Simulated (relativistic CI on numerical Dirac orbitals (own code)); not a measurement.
# Calculated levels, Lv LIII

Method of calculation: Dirac-Coulomb-Breit CI, orbitals from a KLI potential per configuration, model QED, unscaled Slater integrals (own radial code, finite nucleus).

Configuration list (outside the closed core [Kr] 4d10): 4f14 5s2 5p2, 4f14 5s2 5p 5d, 4f14 5s 5p3, 4f14 5s2 5d2, 4f14 5p4, 4f14 5s2 5p 5f, 4f14 5s 5p2 5d, 4f14 5s2 5p 5g, 4f14 5s2 5f2, 4f14 5s 5p2 5f, 4f14 5p2 5d2, 4f12 5s2 5p4, 4f14 5s2 5d 5f, 4f14 5s 5p2 5g, 4f14 5s2 5p 6s, 4f14 5s2 5g2. Levels of other configurations are missing.

The lowest level is 4f14 5s2 5p2 3P_0, with 68 % of that term; Hund's rules for 4f14 5s2 5p2 give 3P with J = 0, in agreement.

| No. | Configuration | Term | J | E (Ry) | % | Landé g |
| --- | --- | --- | --- | --- | --- | --- |
| 1 | 4f14 5s2 5p2 | 3P | 0 | 0.0000 | 68 |  |
| 2 | 4f14 5s2 5p2 | 3P | 1 | 25.1245 | 100 | 1.496 |
| 3 | 4f14 5s2 5p2 | 1D | 2 | 25.3921 | 66 | 1.163 |
| 4 | 5s 5p3(2P°) | 3P° | 2 | 34.0972 | 49 | 1.510 |
| 5 | 5s 5p3(2P°) | 1P° | 1 | 35.1097 | 30 | 1.131 |
| 6 | 4f14 5s2 5p 5d | 3F° | 2 | 38.6332 | 75 | 0.758 |
| 7 | 4f14 5s2 5p 5d | 3D° | 1 | 39.8196 | 50 | 0.838 |
| 8 | 4f14 5s2 5p 5d | 3P° | 2 | 43.4386 | 47 | 1.287 |
| 9 | 4f14 5s2 5p 5d | 3F° | 3 | 43.4802 | 48 | 1.107 |
| 10 | 5s 5p2(1S)<2S> 5d | 3D | 1 | 47.6284 | 47 | 0.474 |
| 11 | 5s 5p2(1S)<2S> 5d | 3D | 2 | 47.8935 | 30 | 1.115 |
| 12 | 4f14 5s2 5p2 | 3P | 2 | 50.7468 | 65 | 1.324 |
| 13 | 4f14 5s2 5p2 | 1S | 0 | 51.3910 | 67 |  |
| 14 | 5s 5p2(1S)<2S> 5d | 3D | 3 | 52.2425 | 38 | 1.336 |
| 15 | 5s 5p2(1S)<2S> 5d | 3D | 2 | 52.7531 | 26 | 1.043 |
| 16 | 5s 5p3(2D°) | 3D° | 2 | 58.7987 | 50 | 1.555 |
| 17 | 5s 5p3(2D°) | 3D° | 3 | 59.5098 | 98 | 1.325 |
| 18 | 4f14 5s2 5p 5f | 3G | 3 | 59.6673 | 73 | 0.819 |
| 19 | 5s 5p3(2P°) | 3P° | 0 | 59.8722 | 98 |  |
| 20 | 4f14 5s2 5p 5f | 3F | 2 | 60.1361 | 45 | 0.882 |
| 21 | 5s 5p3(4S°) | 3S° | 1 | 60.5197 | 35 | 1.313 |
| 22 | 5s 5p3(2D°) | 1D° | 2 | 60.5301 | 74 | 1.092 |
| 23 | 5s 5p3(2P°) | 3P° | 1 | 60.6069 | 42 | 1.337 |
| 24 | 4f14 5s2 5p 5f | 3D | 3 | 61.1604 | 53 | 1.199 |
| 25 | 4f14 5s2 5p 5f | 3G | 4 | 61.1644 | 43 | 1.080 |
| 26 | 4f14 5s2 5p 5d | 3D° | 2 | 64.8154 | 51 | 1.051 |
| 27 | 4f14 5s2 5p 5d | 3P° | 0 | 64.9609 | 97 |  |
| 28 | 4f14 5s2 5p 5d | 3F° | 3 | 64.9773 | 51 | 1.079 |
| 29 | 4f14 5s2 5p 5d | 3P° | 1 | 65.0036 | 56 | 1.093 |
| 30 | 4f14 5s2 5p 5d | 3F° | 4 | 68.2575 | 100 | 1.245 |
| 31 | 4f14 5s2 5p 5d | 3P° | 2 | 68.7335 | 37 | 1.141 |
| 32 | 5s 5p2(1S)<2S> 5f | 3F° | 2 | 68.7537 | 39 | 0.735 |
| 33 | 5s 5p2(1S)<2S> 5f | 3F° | 3 | 68.8599 | 30 | 1.060 |
| 34 | 4f14 5p4 | 3P | 2 | 69.3738 | 62 | 1.317 |
| 35 | 4f14 5s2 5p 5d | 3D° | 3 | 69.5721 | 65 | 1.215 |
| 36 | 4f14 5s2 5p 5d | 1P° | 1 | 69.7559 | 61 | 1.076 |
| 37 | 4f14 5p4 | 1S | 0 | 69.9711 | 60 |  |
| 38 | 5s 5p2(1S)<2S> 5f | 3F° | 4 | 70.0416 | 39 | 1.251 |
| 39 | 5s 5p2(3P)<4P> 5f | 3G° | 3 | 70.4029 | 25 | 1.014 |
| 40 | 4f14 5s2 5p 6s | 3P° | 0 | 70.4955 | 100 |  |
| 41 | 4f14 5s2 5p 6s | 3P° | 1 | 70.5806 | 66 | 1.323 |
| 42 | 5s 5p2(3P)<4P> 5d | 5D | 0 | 72.0162 | 81 |  |
| 43 | 5s 5p2(3P)<4P> 5d | 5D | 1 | 72.0634 | 50 | 1.117 |
| 44 | 5s 5p2(3P)<4P> 5d | 5F | 2 | 72.0704 | 44 | 1.068 |
| 45 | 5s 5p2(3P)<4P> 5d | 5F | 3 | 72.3118 | 42 | 1.120 |

Energies count from the lowest computed level; ° marks odd parity. Percentages are summed over parent terms; the parents shown are those of the largest component, closed shells are left out there, and <> holds an intermediate term.

The mean weight of the leading LS term, summed over parents, in these 45 levels is 57 %, and that of the leading jj configuration (from the same eigenvectors) 98 %, so jj coupling describes them better and the LS labels are nominal.

At this charge energies of transitions that change n are usually good to better than 1 %, and those within a shell (Δn = 0) to a few per cent.

LS names give the leading component of a level, which can be under half, so a name can repeat, a term be missing and a line seem to break the LS rules.

Time and hardware: the run behind this took 2 s of wall time on one thread (processor not recorded).
